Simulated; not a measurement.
Values are calculated unless marked as measured or tabulated.
Charge is removed step by step from the 6s down level of neutral mendelevium, starting from [Xe] 4f14 5d10 5f13 6s(up 1, down 1) 6p6 7s2. Level of theory: scalar-relativistic Kohn-Sham, PBE, spin-polarised, spherical densities, finite nucleus; open shells are filled with parallel spins first (spin-orbit coupling, left out, can overturn this in heavy ions); Fermi nuclear charge, rms radius 5.89 fm (estimated from 0.836 A^(1/3) + 0.57 fm) (a radial shooting solver on a logarithmic mesh with Libxc functionals).

removed (e)  E - E(0) (eV)  eigenvalue (eV)  E minus straight line (eV)
0                    0.000          -61.434                       0.000
0.1                  6.189          -62.533                      -0.525
0.2                 12.488          -63.657                      -0.939
0.3                 18.902          -64.803                      -1.239
0.4                 25.430          -65.969                      -1.423
0.5                 32.077          -67.155                      -1.490
0.6                 38.843          -68.359                      -1.438
0.7                 45.730          -69.580                      -1.264
0.8                 52.740          -70.816                      -0.968
0.9                 59.875          -72.067                      -0.547
1                   67.135          -73.332                       0.000

Removing the whole electron costs 67.135 eV by Delta-SCF, against 61.434 eV from minus the eigenvalue at the starting occupation. Slater's transition state (half an electron removed) gives 67.155 eV. Integrating minus the eigenvalue over the occupation (Janak's theorem) gives 67.231 eV. In this scalar-relativistic scheme the density is built from large components alone, so the theorem holds only approximately. The mean slope of the eigenvalue, de/dn, is 11.9 eV per electron.

Run times: 11 timed runs behind this took 0.27 to 0.31 s of wall time each (median 0.28 s), on one thread (processor not recorded).
